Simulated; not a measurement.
Neutral osmium, 76 electrons, occupied as [Xe] 4f14 5d6 6s2.

Calculated with a radial shooting solver on a logarithmic mesh with Libxc functionals: Dirac Kohn-Sham, BLYP, spin-unpolarised, spherical densities, point nucleus; open shells fill j = l - 1/2 first.

Energy parts (hartree):
total: -17282.8248
kinetic: 19625.9290
electron-nucleus: -43312.6099
Hartree: 6745.7165
exchange-correlation: -341.8604

Orbitals (lengths in bohr, moments of r in powers of bohr):
orbital,occ.,eigenvalue (hartree),<1/r>,<r>,<r^4>,<r^2>
1s1/2,2,-2711.248,90.53,0.01773,5.119e-07,0.0004332
2s1/2,2,-471.8238,22.11,0.07424,0.00007578,0.006582
2p1/2,2,-451.6878,22.06,0.06130,0.00004542,0.004684
2p3/2,4,-395.3920,18.31,0.06949,0.00006778,0.005879
3s1/2,2,-109.7668,8.115,0.1933,0.002782,0.04289
3p1/2,2,-100.7721,8.028,0.1835,0.002444,0.03926
3p3/2,4,-88.49609,7.055,0.1986,0.003286,0.04577
3d3/2,4,-73.44977,6.951,0.1734,0.002210,0.03533
3d5/2,6,-70.79094,6.725,0.1781,0.002417,0.03711
4s1/2,2,-23.13818,3.420,0.4317,0.06432,0.2106
4p1/2,2,-19.36643,3.309,0.4357,0.06967,0.2163
4p3/2,4,-16.48131,2.970,0.4693,0.09347,0.2506
4d3/2,4,-10.29869,2.760,0.4825,0.1168,0.2697
4d5/2,6,-9.76450,2.680,0.4938,0.1280,0.2824
5s1/2,2,-3.33947,1.350,1.007,1.902,1.139
5p1/2,2,-2.17720,1.220,1.100,2.870,1.371
4f5/2,6,-1.94002,2.257,0.5527,0.3142,0.3770
4f7/2,8,-1.83693,2.225,0.5609,0.3357,0.3886
5p3/2,4,-1.72705,1.098,1.202,4.141,1.639
5d3/2,4,-0.24103,0.7462,1.783,30.84,3.850
6s1/2,2,-0.22066,0.4246,3.004,177.6,10.36
5d5/2,2,-0.20303,0.7123,1.871,38.94,4.266
6p1/2,0,-0.05958,0.2951,4.340,967.8,22.42
6p3/2,0,-0.04042,0.2544,5.022,1810,30.22

The highest occupied level is 5d5/2 at -5.525 eV. For comparison, the ionisation energy in NIST's Atomic Spectra Database is 8.438 eV (measured). In exact Kohn-Sham theory the highest level is minus the ionisation energy, but local and semilocal functionals leave it too shallow, through self-interaction and a potential that decays too fast; potentials with the right tail come closer. The density falls to 0.001 e/bohr^3 at r = 4.63 bohr. Summed over all electrons, <r^2> = 66.98 bohr^2, which gives a Langevin (diamagnetic) susceptibility term of -53 x 10^-6 cm^3/mol.

Beside tabulated values, note that spin-unpolarised runs miss the spin-polarisation part of the exchange energy of open shells.

Timing: the calculation behind this needed 0.27 s of wall time on one thread (processor not recorded).
